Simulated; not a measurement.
`CC(C)CF` + `C[SiH](N)N` → `CN[SiH](C)N` + `CCCF`  (substitution at a C–C bond)

Gas-phase electronic energies from the program, PBE0-D4/def2-TZVP geometries. CBS: MP2 limit from def2 TZ/QZ plus the TZ coupled-cluster correction, frozen cores. DFT in def2-TZVPP. B3LYP here is the variant with VWN-RPA as its local correlation; programs differ in this. One conformer a species, not always the lowest.

```json
{"level": "PBE-D4", "ΔE (kcal/mol)": "9.2", "difference from CCSD(T)/CBS": "-1.8"}
{"level": "PBE0-D4", "ΔE (kcal/mol)": "9.6", "difference from CCSD(T)/CBS": "-1.4"}
{"level": "B3LYP-D4", "ΔE (kcal/mol)": "8.9", "difference from CCSD(T)/CBS": "-2.1"}
{"level": "ωB97M-V", "ΔE (kcal/mol)": "10.4", "difference from CCSD(T)/CBS": "-0.6"}
{"level": "B2PLYP", "ΔE (kcal/mol)": "9.8", "difference from CCSD(T)/CBS": "-1.2"}
{"level": "r2SCAN", "ΔE (kcal/mol)": "10.4", "difference from CCSD(T)/CBS": "-0.6"}
{"level": "PBE0", "ΔE (kcal/mol)": "9.6", "difference from CCSD(T)/CBS": "-1.4"}
{"level": "B3LYP", "ΔE (kcal/mol)": "8.8", "difference from CCSD(T)/CBS": "-2.2"}
{"level": "HF/def2-TZVPP", "ΔE (kcal/mol)": "8.9", "difference from CCSD(T)/CBS": "-2.1"}
{"level": "SCS-MP2/def2-TZVPP", "ΔE (kcal/mol)": "10.6", "difference from CCSD(T)/CBS": "-0.4"}
{"level": "CCSD/def2-TZVPP", "ΔE (kcal/mol)": "10.6", "difference from CCSD(T)/CBS": "-0.4"}
{"level": "CCSD(T)/def2-TZVPP", "ΔE (kcal/mol)": "10.8", "difference from CCSD(T)/CBS": "-0.2"}
{"level": "HF/def2-QZVPP", "ΔE (kcal/mol)": "8.9", "difference from CCSD(T)/CBS": "-2.1"}
{"level": "MP2/def2-QZVPP", "ΔE (kcal/mol)": "11.6", "difference from CCSD(T)/CBS": "0.6"}
{"level": "SCS-MP2/def2-QZVPP", "ΔE (kcal/mol)": "10.8", "difference from CCSD(T)/CBS": "-0.2"}
{"level": "MP2/CBS(def2)", "ΔE (kcal/mol)": "11.7", "difference from CCSD(T)/CBS": "0.7"}
{"level": "CCSD(T)/CBS", "ΔE (kcal/mol)": "11.0", "difference from CCSD(T)/CBS": "0"}
```

Largest T1 diagnostic among the species: 0.010.

In def2-TZVPP, CCSD(T) changes the Hartree–Fock value by +1.8 kcal/mol (the triples alone add +0.2 kcal/mol) and MP2 changes it by +2.6 kcal/mol.

CCSD(T)/CBS has its own doubt, a few kJ/mol and more with outer-core shells, so smaller differences from it don't rank the levels.

Wall-clock times of runs on species here (11 to 15 atoms): PBE-D4/def2-TZVPP single point (4 runs), 1.7 to 3 s each; B3LYP-D4/def2-TZVPP single point (4 runs), 2.3 to 6 s each; B97M-V/def2-TZVPP single point (3 runs), 4 to 11 s each; PBE0-D4/def2-TZVP relaxation (4 runs), 10 to 35 s each; MP2/def2-QZVPP single point (4 runs), 13 to 33 s each; CCSD(T)/def2-TZVPP single point (4 runs), 36 s to 14 min each. They ran on 4 threads of various Arm Neoverse and Intel Xeon processors. The hosts were shared, and the program was a development build.
